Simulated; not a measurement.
Neutral copernicium, configuration [Hg] 5f14 6p4 6d10 7s2 7d2 (a chosen configuration; the ground configuration is not known). All-electron calculation, scalar-relativistic Kohn-Sham, PBEsol, spin-polarised, spherical densities, point nucleus; open shells are filled with parallel spins first (spin-orbit coupling, left out, can overturn this in heavy ions). Program: a radial shooting solver on a logarithmic mesh with Libxc functionals.

Normalised radial functions P(r) = r R(r), r in bohr:

```
   r/bohr * 6d down, o 7d up (the largest magnitude, 0.876, reaches the edge; | marks zero, & curves that meet)
 0.002478                             &
 0.003496                             &
 0.004931                             &
 0.006956                             &
 0.009811                             &
  0.01384                             o*
  0.01937                             o*
  0.02732                             o  *
  0.03853                             |o   *
  0.05436                             |o     *
  0.07667                             |o     *
   0.1082                             o *
   0.1526                       *    o|
   0.2135                    *      o |
   0.3011                             &
   0.4248                             | o          *
   0.5992                             |o       *
   0.8452                 *         o |
    1.192  *                      o   |
    1.682    *                      o |
    2.353               *             |  o
    3.319                        *    |       o
    4.682                            *|           o
    6.605                             *            o
    9.316                             *       o
    13.14                             *  o
    18.54                             *o
```

6d down: eigenvalue -22.279 eV, 3 radial nodes at r = 0.118, 0.301, 0.706 bohr, <r> = 1.59 bohr, 90 % of the charge inside 2.36 bohr. 7d up: eigenvalue -1.342 eV, 4 radial nodes at r = 0.118, 0.300, 0.696, 1.98 bohr, <r> = 6.74 bohr, 90 % of the charge inside 9.95 bohr.

The run behind this took 0.44 s (wall time) on one thread (processor not recorded).
